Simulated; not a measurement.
Values are calculated unless marked as measured or tabulated.
The astatine anion At-, [Rn], held by a Watson sphere: a shell of charge +1.07 at radius R that stands for the Madelung well of a crystal (potential energy -1.07/R inside, -1.07/r outside, in hartree with lengths in bohr). Code: a radial shooting solver on a logarithmic mesh with Libxc functionals. Model: scalar-relativistic Kohn-Sham, LDA (Slater exchange, Perdew-Wang correlation), spin-polarised, spherical densities, point nucleus. Response by self-consistent Sternheimer equations with the Hartree and adiabatic LDA kernel, the relativistic mass of each level held fixed and spin-orbit coupling left out. The sphere does not respond.

| R (bohr) | e(5d) (eV) | e(6s) (eV) | e(6p) (eV) | <r> 6p (bohr) | sum of <r^2> (bohr^2) | X-ray form factor at sin(theta)/lambda = 0.2 1/angstrom | alpha (bohr^3) |
|---|---|---|---|---|---|---|---|
| 4.25 | -38.286 | -18.544 | -6.316 | 2.782 | 90.80 | 71.481 | 62.54 |
| 4.31 | -38.235 | -18.487 | -6.258 | 2.786 | 90.98 | 71.481 | 63.29 |
| 4.55 | -38.036 | -18.264 | -6.034 | 2.799 | 91.62 | 71.482 | 66.21 |
| 4.67 | -37.938 | -18.157 | -5.926 | 2.805 | 91.92 | 71.482 | 67.62 |
| 4.74 | -37.882 | -18.096 | -5.863 | 2.808 | 92.08 | 71.483 | 68.43 |
| 5.11 | -37.593 | -17.787 | -5.548 | 2.823 | 92.85 | 71.485 | 72.51 |
| 6.31 | -36.774 | -16.937 | -4.681 | 2.851 | 94.45 | 71.490 | 83.15 |

Timing: 7 timed runs behind this needed 0.49 to 0.52 s of wall time each (median 0.5 s), on one thread (processor not recorded).
